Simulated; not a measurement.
Values are calculated unless marked as measured or tabulated.
Bi2+, configuration [Hg] 6p0.5 7p0.5 (fractional occupations, a model configuration). Level of theory: scalar-relativistic Kohn-Sham, XLYP, spin-polarised, spherical densities, finite nucleus; open shells are filled with parallel spins first (spin-orbit coupling, left out, can overturn this in heavy ions); Fermi nuclear charge, rms radius 5.5211 fm (a radial shooting solver on a logarithmic mesh with Libxc functionals).

Unscreened Slater integrals over Kohn-Sham orbitals (eV). They are taken over the spin-up orbitals. Empty in this configuration: 7s.

\begin{tabular}{lr}
integral & value \\ \hline
F0(7p,7p) & 4.2367 \\
F2(7p,7p) & 2.3292 \\
F0(7p,6p) & 5.2410 \\
F2(7p,6p) & 1.5742 \\
G0(7p,6p) & 0.32794 \\
G2(7p,6p) & 0.46802 \\
F0(7p,6s) & 5.4024 \\
G1(7p,6s) & 0.62926 \\
F0(7p,5d) & 5.6394 \\
F2(7p,5d) & 0.83501 \\
G1(7p,5d) & 0.23844 \\
G3(7p,5d) & 0.22618 \\
F0(7p,7s) & 4.6106 \\
G1(7p,7s) & 2.6065 \\
F0(6p,6p) & 9.5082 \\
F2(6p,6p) & 5.2077 \\
F0(6p,6s) & 10.458 \\
G1(6p,6s) & 6.5051 \\
F0(6p,5d) & 11.635 \\
F2(6p,5d) & 3.7686 \\
G1(6p,5d) & 1.4516 \\
G3(6p,5d) & 1.2479 \\
F0(6p,7s) & 6.2138 \\
G1(6p,7s) & 0.80313 \\
F0(6s,6s) & 11.926 \\
F0(6s,5d) & 14.056 \\
G2(6s,5d) & 2.9465 \\
F0(6s,7s) & 6.4330 \\
G0(6s,7s) & 0.35939 \\
F0(5d,5d) & 20.041 \\
F2(5d,5d) & 10.500 \\
F4(5d,5d) & 7.0253 \\
F0(5d,7s) & 6.7800 \\
G2(5d,7s) & 0.36314 \\
F0(7s,7s) & 5.1967 \\
\end{tabular}

Derived for the open shells (J is the average intra-shell exchange parameter used in DFT+U). 6p: J = F2/5 = 1.042 eV. 7p: J = F2/5 = 0.4658 eV.

The calculation behind this took 0.38 s of wall time on one thread (processor not recorded).
